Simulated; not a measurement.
The gradient vanishes at this geometry of ReO2Cl3.

```xyz
6

Re     0.0001     0.0000     0.0000
O      0.0000     0.0000     1.7409
O      0.0000     0.0000    -1.7409
Cl     2.2266     0.0000     0.0000
Cl    -1.1134     1.9281     0.0000
Cl    -1.1134    -1.9281     0.0000
```
Charge 0, spin multiplicity 1.

Question: Is this stationary point a minimum or a saddle point for PBE0-D3(BJ)/def2-TZVP with def2 ECPs, restricted? Give the evidence from the Hessian.

Answer: Saddle of order 2, 102i, 102i cm⁻¹. Vibrational wavenumbers (cm⁻¹): 102i, 102i, 126, 126, 192, 291, 291, 410, 425, 425, 926, 1001. The lowest imaginary mode moves mainly O2, O3. Stepping along it and relaxing lowers the energy by 158.7 kJ/mol: the bonds are kept, in a shape that is distorted trigonal bipyramidal, trans Cl/Cl (that point against this one: Cl–Re 2.29/2.31 against 2.23 Å; O–Re 1.68 against 1.74 Å; sorted bond angles differing by up to 70°), and the point group is then C2v (minimum). The finite-difference Hessian keeps the D3 coordination weights fixed. Spin–orbit coupling is left out, which matters for heavy atoms.
